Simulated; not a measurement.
Bonds to the group Y in football cage [(HSn)11(YSn)O14(OH)6]2+, five-coordinate site. Gas-phase values, no solvent. Each species was relaxed from one start; no search for lower structures was made at this level. In the def2 sets, heavy atoms carry core potentials. Strings in code marks are SMILES.

All values below come from B3LYP-D3(BJ)/def2-SVP // PBE-D3(BJ)/def2-SVP. All candidates: charge +2, multiplicity 1. B3LYP has the VWN-RPA correlation part, as in Gaussian.

| Item | Result |
|---|---|
| LUMO | -7.90 eV |
| HOMO–LUMO gap | 5.42 eV |
| vertical electron affinity (Delta-SCF) | 6.77 eV |

Identify which member has these values.
(A) football cage [(HSn)11(allylSn)O14(OH)6]2+, five-coordinate site
(B) football cage [(HSn)11(trifluoromethylSn)O14(OH)6]2+, five-coordinate site
(C) football cage [(HSn)11(methylSn)O14(OH)6]2+, five-coordinate site
(D) football cage [(HSn)11(tert-butylSn)O14(OH)6]2+, five-coordinate site

B, football cage [(HSn)11(trifluoromethylSn)O14(OH)6]2+, five-coordinate site. The others give football cage [(HSn)11(allylSn)O14(OH)6]2+, five-coordinate site: -7.64 eV, 3.95 eV, 6.54 eV; football cage [(HSn)11(tert-butylSn)O14(OH)6]2+, five-coordinate site: -7.57 eV, 4.72 eV, 6.48 eV; football cage [(HSn)11(methylSn)O14(OH)6]2+, five-coordinate site: -7.67 eV, 5.49 eV, 6.55 eV
